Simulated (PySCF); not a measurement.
Isomers of C3H12BPSi. Method: TDDFT CAM-B3LYP/def2-SVPD, vertical, gas phase, core orbitals frozen in the response in PySCF. Geometries: PBE0-D3(BJ)/def2-SVP; one conformer of each isolated species. Triplets are in the Tamm–Dancoff approximation.

Problem. Rank by computed S1–T1 gap, highest first.
A. `C(C)[C@H]([SiH3])BP`
B. `C(CBP[SiH3])C`
C. `B(C)(CC)P[SiH3]`
D. `BP[SiH2]CCC`

Solution. D (1.33 eV), A (1.06 eV), B (0.91 eV), C (0.76 eV).

```
           SMILES  S1−T1 (eV)  S1 (eV)  T1 (eV)  S1 mainly  T1 mainly  f(S1)
      BP[SiH2]CCC        1.33     4.84     3.51  H→L (90%)  H→L (96%)  0.101
CC[C@H]([SiH3])BP        1.06     5.03     3.97  H→L (87%)  H→L (93%)  0.109
      CCCBP[SiH3]        0.91     4.89     3.97  H→L (88%)  H→L (94%)  0.051
    CCB(C)P[SiH3]        0.76     5.06     4.31  H→L (87%)  H→L (92%)  0.046
```

H and L stand for HOMO and LUMO. Singlets come from full response and triplets from the Tamm–Dancoff approximation.

Run times: 4 timed runs behind this (TDDFT CAM-B3LYP/def2-SVPD; inputs of 18 atoms) took 99 s to 3.2 min of wall time each, on one thread of Arm Neoverse V1 or Intel Xeon 6975P-C. The hosts were shared with other jobs.
